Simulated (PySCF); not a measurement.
# Electron correlation in Po²⁺ (polonium, charge +2)

[Xe] 4f14 5d10 6s2 6p2, high-spin 3P determinant. Computed with PySCF 2.14 in aug-cc-pVDZ-PP with ECP60MDF, with a scalar-relativistic core potential. Frozen: 5s2 5p6 5d10; 4 electrons correlated.

MP2 pair energies summed by pair of shells (mhartree):

```json
{"pair": "6s-6p", "energy": "-17.56", "share (%)": "61.0"}
{"pair": "6s-6s", "energy": "-8.33", "share (%)": "29.0"}
{"pair": "6p-6p", "energy": "-2.88", "share (%)": "10.0"}
```

Total MP2 correlation energy: -28.77 mhartree.

Same-spin part -5.08 and opposite-spin part -23.68 mhartree; SCS-MP2 scales them by 1/3 and 6/5 to -30.11 mhartree.

```tsv
level	correlation energy (mhartree)
CCSD	-38.61
(T)	-0.28
CCSD(T)	-38.89
```

Diagnostics: T1 = 0.0050, D1 = 0.0118, largest double amplitude 0.072.

Q: Is a single reference adequate?

A: Mostly. T1 lies below 0.03, but a double amplitude of this size points to a near-degeneracy that CCSD handles and MP2 describes poorly.

Spin-orbit coupling is strong in this species, so the high-spin LS determinant is a model state.

Time and hardware: one of the runs behind this, made with PySCF, needed 0.07 s (wall time) on one thread of AMD EPYC 9R45. The host was shared with other jobs. Work shared with other runs, such as the integrals, isn't counted.
